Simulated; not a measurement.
Values are calculated unless marked as measured or tabulated.
All-electron atom: the radon ion Rn61+ in [Ar] 3d7. Level of theory: Dirac Kohn-Sham, PBE, spin-unpolarised, spherical densities, finite nucleus; open shells fill j = l - 1/2 first; Fermi nuclear charge, rms radius 5.6915 fm (a radial shooting solver on a logarithmic mesh with Libxc functionals). Some entries of the table are withheld. Estimate them.

orbital,occ.,eigenvalue (hartree),<r^2> (bohr^2),r(max) (bohr)
1s1/2,2,-3765.824,0.0003153,0.009126
2s1/2,2,-805.2615,0.004659,0.05356
2p1/2,2,-781.7478,(1),(2)
2p3/2,4,-679.8192,(3),(4)
3s1/2,2,-296.8680,0.02839,0.1482
3p1/2,2,-286.8627,0.02545,0.1374
3p3/2,4,-261.8784,0.03070,0.1526
3d3/2,4,-246.7025,0.02277,0.1171
3d5/2,3,-241.2900,0.02415,0.1212

Answer. 
(1) 2p1/2 <r^2> (bohr^2): 0.003247
(2) 2p1/2 r(max) (bohr): 0.03881
(3) 2p3/2 <r^2> (bohr^2): 0.004398
(4) 2p3/2 r(max) (bohr): 0.04694

Run time: the run behind this took 0.06 s (wall time) on one thread (processor not recorded).
